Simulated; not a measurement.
Species: the hassium ion Hs8+. Configuration: [Rn] 5f14 (the NIST ground configuration).

Method: scalar-relativistic Kohn-Sham, PBEsol, spin-polarised, spherical densities, finite nucleus; Fermi nuclear charge, rms radius 5.97 fm (estimated from 0.836 A^(1/3) + 0.57 fm); computed with a radial shooting solver on a logarithmic mesh with Libxc functionals.

Energy parts (Ry):
total: -85003.6278
kinetic: 109160.8776
electron-nucleus: -222783.1085
Hartree: 29865.3616
exchange-correlation: -1246.7585

Orbitals (lengths in bohr, moments of r in powers of bohr; r(max) is where P^2 peaks):
orbital  occ.  eigenvalue (Ry)    r(max)
1s          2        -12801.88  0.005806
2s          2        -2566.123   0.03684
2p          6        -1979.485   0.03347
3s          2        -686.0134    0.1060
3p          6        -528.5723    0.1133
3d         10        -425.2510   0.09359
4s          2        -197.0327    0.2348
4p          6        -145.9929    0.2598
4d         10        -106.6413    0.2624
4f         14        -68.97143    0.2219
5s          2        -54.67901    0.4705
5p          6        -37.86787    0.5345
5d         10        -23.80860    0.5901
6s          2        -15.35159    0.9488
6p          6        -10.90087     1.139
5f         14        -10.88233    0.6682
6d          0         -7.16800     1.416
7s          0         -6.48063     1.939

The highest occupied level is 5f at -148.06 eV. For comparison, the ionisation energy in NIST's Atomic Spectra Database is 160 eV (theoretical). In exact Kohn-Sham theory the highest level is minus the ionisation energy, but local and semilocal functionals leave it too shallow, through self-interaction and a potential that decays too fast; potentials with the right tail come closer. Summed over all electrons, <r^2> = 32.63 bohr^2, which gives a Langevin (diamagnetic) susceptibility term of -25.8 x 10^-6 cm^3/mol. The density falls to 0.001 e/bohr^3 at r = 2.58 bohr.

Beside tabulated values, note that scalar-relativistic runs lack spin-orbit coupling.

Cost: the run behind this needed 0.45 s of wall time on one thread (processor not recorded).
